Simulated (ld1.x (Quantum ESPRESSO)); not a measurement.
Building the RRKJ potential for H (BP86, scalar-relativistic).

Input for ld1.x (Quantum ESPRESSO) 7.5:

```
&input
   title='H', zed=1., rel=1, dft='BP', iswitch=3,
   config='1s1',
   nld=1, rlderiv=1.10, eminld=-2.0, emaxld=5.0, deld=0.02
 /
 &inputp
   pseudotype=2, tm=.false., rho0=0.005, lloc=0,
   nlcc=.false.,
   file_pseudopw='H.UPF', file_wfcaegen='ae.wfc', file_wfcncgen='nc.wfc', file_beta='beta', file_chi='chi'
 /
1
1S  1  0   1.00   0.00  1.00  1.00  0.0
 &test
   configts(1)='1s1'
 /
```

Command:

```bash
ld1.x < H.in > H.out
```

Resulting log (shortened: banner, matrices, multipoles, cross overlaps and the repeated all-electron block are left out):

```
Program LD1 v.7.5
     --------------------------- All-electron run ----------------------------

     H
     scalar relativistic calculation

     atomic number is  1.00
     dft =BP   lsd =0 sic =0 latt =0  beta=0.20 tr2=1.0E-14
     Exchange-correlation= BP
                           (   1   1   1   1   0   0   0)
     mesh = 929 r(mesh) =  99.48432 a.u. xmin = -7.00 dx = 0.01250
     1 Ry =  13.60569312 eV, c = 137.03599908

     n l     nl                  e(Ry)          e(Ha)          e(eV)
     1 0     1S 1( 1.00)        -0.4874        -0.2437        -6.6319

     final scf error:  8.0E-15 reached in  30 iterations

     Etot =      -0.930322 Ry,      -0.465161 Ha,     -12.657677 eV

     Ekin =       0.896044 Ry,       0.448022 Ha,      12.191297 eV
     Encl =      -1.890550 Ry,      -0.945275 Ha,     -25.722243 eV
     Eh   =       0.580841 Ry,       0.290421 Ha,       7.902749 eV
     Exc  =      -0.516657 Ry,      -0.258329 Ha,      -7.029479 eV

     normalization and overlap integrals

     s(1S/1S) =  1.000000  <r> =   1.6290  <r2> =    3.6167  r(max) =   1.0253

     ------------------------ End of All-electron run ------------------------

     --------------------- Generating NC pseudopotential ---------------------

      Generating local pot.: lloc=0, matching radius rcloc =   1.0000

     ------------------- End of pseudopotential generation -------------------

     Computing logarithmic derivative in   1.09831
     Computing logarithmic derivative in   1.09831
     Computing the partial wave expansion
       no projector for channel:   0

     ---------------------- Testing the pseudopotential ----------------------

     H
     scalar relativistic calculation

     atomic number is  1.00   valence charge is  1.00
     dft =BP   lsd =0 sic =0 latt =0  beta=0.20 tr2=1.0E-14
     mesh = 929 r(mesh) =  99.48432 xmin = -7.00 dx = 0.01250

     n l     nl             e AE (Ry)        e PS (Ry)    De AE-PS (Ry)
     1 0     1S   1( 1.00)       -0.48744       -0.48744        0.00000

     eps = 3.1E-15  iter = 19

     Etot =      -0.930322 Ry,      -0.465161 Ha,     -12.657677 eV
     Etotps =    -0.930631 Ry,      -0.465315 Ha,     -12.661880 eV

     Ekin =       0.878368 Ry,       0.439184 Ha,      11.950807 eV
     Encl =      -1.873715 Ry,      -0.936858 Ha,     -25.493198 eV
     Ehrt =       0.580365 Ry,       0.290183 Ha,       7.896271 eV
     Ecxc =      -0.515649 Ry,      -0.257824 Ha,      -7.015760 eV

     ---------------------- End of pseudopotential test ----------------------
```

Generation and configuration tests took about 0.25 s on one core of a shared server CPU.

Transferability test of the new file with ld1.x, input:

```
&input
   title='H', zed=1., rel=1, dft='BP', iswitch=2,
   config='1s1'
 /
 &test
   file_pseudo='H.UPF', nconf=2,
   configts(1)='1s1',
   configts(2)='1s0.5'
 /
```

```bash
ld1.x < H.test.in > H.test.out
```

Pseudopotential blocks of its output, shortened (energy terms left out):

```
     ---------------------- Testing the pseudopotential ----------------------

     n l     nl             e AE (Ry)        e PS (Ry)    De AE-PS (Ry)
     1 0     1S   1( 1.00)       -0.48744       -0.48744        0.00000

     eps = 6.1E-16  iter = 11

     Etot =      -0.930322 Ry,      -0.465161 Ha,     -12.657677 eV
     Etotps =    -0.930631 Ry,      -0.465315 Ha,     -12.661880 eV

     ---------------------- End of pseudopotential test ----------------------

          ---------------------- Testing the pseudopotential ----------------------

     n l     nl             e AE (Ry)        e PS (Ry)    De AE-PS (Ry)
     1 0     1S   1( 0.50)       -0.94290       -0.94263       -0.00027

     eps = 9.0E-15  iter =  5

     Etot =      -0.575267 Ry,      -0.287633 Ha,      -7.826904 eV
     Etotps =    -0.575455 Ry,      -0.287728 Ha,      -7.829467 eV
     dEtot_ae =       0.355055 Ry
     dEtot_ps =       0.355176 Ry,   Delta E=      -0.000120 Ry

     ---------------------- End of pseudopotential test ----------------------
```
